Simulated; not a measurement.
Relaxation path of C6H8 (intended: SMILES C1=C=CCCC1) (flat, all ring bonds of one length). Calculation: PBE-D3(BJ)/def2-TZVP, restricted.

SMILES: C1=CCCCC=1
```xyz
14

C      1.2374    -1.1865     0.0000
C      0.0000    -1.9009     0.0000
C     -1.2374    -1.1865     0.0000
C     -1.2374     0.2423     0.0000
C      0.0000     0.9567     0.0000
C      1.2374     0.2423     0.0000
H      2.1741    -1.7273     0.0000
H     -2.1741    -1.7273     0.0000
H     -2.3318     0.0493     0.0000
H     -1.6172     1.2859     0.0000
H     -0.7141     1.8077     0.0000
H      0.7147     1.8085     0.0000
H      1.6174     1.2865     0.0000
H      2.3311     0.0494     0.0000
```
Charge 0, spin multiplicity 1.

Energy above the end point at the optimiser's evaluations (trial steps that it rejected included):

```
evaluation  kcal/mol
----------  --------
1             264.64
5              36.46
8              12.27
12              3.35
15              0.31
19              0.18
22              0.18
26              0.39
29              0.13
33              0.03
36              0.00
40              0.00
```

Distances along the way (Å):

| evaluation | H12–H14 | C4–H10 | C5–H11 | C5–H12 |
|---|---|---|---|---|
| 1 | 2.39 | 1.11 | 1.11 | 1.11 |
| 8 | 2.17 | 2.72 | 2.10 | 2.14 |
| 16 | 2.62 | 3.67 | 3.37 | 3.40 |
| 24 | 2.68 | 3.66 | 3.25 | 3.58 |
| 32 | 2.77 | 3.58 | 2.77 | 4.08 |
| 40 | 2.70 | 3.66 | 2.73 | 4.21 |

Outcome: it ends as a complex of C6H4 + H2 + H2 (closest contact H12···H14 2.7 Å); first-order saddle, 84i cm⁻¹ (smaller imaginary values count as noise) (Cs). Following the imaginary mode down leads 0.06 kcal/mol lower, to a very flat minimum (lowest mode 4i cm⁻¹; its symmetry is not resolved) (complex of C6H4 + H2 + H2 (closest contact H···H 2.7 Å), [H][H].[H][H].c1cc2ccc1=2; C1). At that end: Distances between the pieces and their soft modes are only loosely converged. Another start of this set ends 108.0 kcal/mol lower than that end (the intended structure, SMILES C1=C=CCCC1; C1).
